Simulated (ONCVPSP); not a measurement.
## Debugging a pseudopotential input (Po (Z = 84), ONCVPSP 4.0.1)

Command:

```bash
oncvpsp.x < Po.dat > Po.out
```

Input:

```
# ATOM AND REFERENCE CONFIGURATION
# atsym  z   nc   nv     iexc    psfile
  Po 84.00   11    4  -001012      upf
#
#   n    l    f
    1    0    2.00
    2    0    2.00
    2    1    6.00
    3    0    2.00
    3    1    6.00
    3    2   10.00
    4    0    2.00
    4    1    6.00
    4    2   10.00
    5    0    2.00
    5    1    6.00
    4    3   14.00
    5    2   10.00
    6    0    1.75
    6    1    4.25
#
# PSEUDOPOTENTIAL AND OPTIMIZATION
# lmax
    3
#
#   l,   rc,      ep,       ncon, nbas, qcut
    0    1.95    0.00    4    7    3.00
    1    1.90    0.00    3    6    4.20
    2    1.20    0.00    4   14    9.00
    3    0.85    0.00    3    8   18.80
#
# LOCAL POTENTIAL
# lloc, lpopt,  rc(5),   dvloc0
    4    2    0.60    3.00
#
# VANDERBILT-KLEINMAN-BYLANDER PROJECTORs
# l, nproj, debl
    0    2    1.80
    1    2    1.80
    2    2    2.70
    3    2    0.60
#
# MODEL CORE CHARGE
# icmod, fcfact, rcfact
    3    4.75    1.50
#
# LOG DERIVATIVE ANALYSIS
# epsh1, epsh2, depsh
   -8.00    5.00    0.04
#
# OUTPUT GRID
# rlmax, drl
    6.00    0.01
#
# TEST CONFIGURATIONS
# ncnf
    4
# nvcnf
#   n    l    f
    4
    4    3   14.00
    5    2   10.00
    6    0    2.00
    6    1    4.00
#
    4
    4    3   14.00
    5    2   10.00
    6    0    2.00
    6    1    3.00
#
    4
    4    3   14.00
    5    2   10.00
    6    0    2.00
    6    1    2.00
#
    4
    4    3   14.00
    5    2   10.00
    6    0    1.00
    6    1    4.00
#
```

This is an input that runs to its end, with one change: nbas of l = 2 set to 14. The unchanged file is no sound one. Note: ghosts flagged at negative energy: s at -536.9 eV, p at -289.4 eV; GHOST(+) flagged for s at 13.9 eV, p at 96.0 eV. A true bound ghost makes a file unfit for plane-wave use.

How does the run end?

The program refuses the input: "test_data: must have ncon+3 <= nbas <= ncon+5, l= 2".

```
ONCVPSP  (Optimized Norm-Conservinng Vanderbilt PSeudopotential)
scalar-relativistic version 4.0.1

test_data: must have ncon+3 <= nbas <= ncon+5, l=   2
 for nproj=2
ERROR: test_data found   1 ERROR; stopping
```
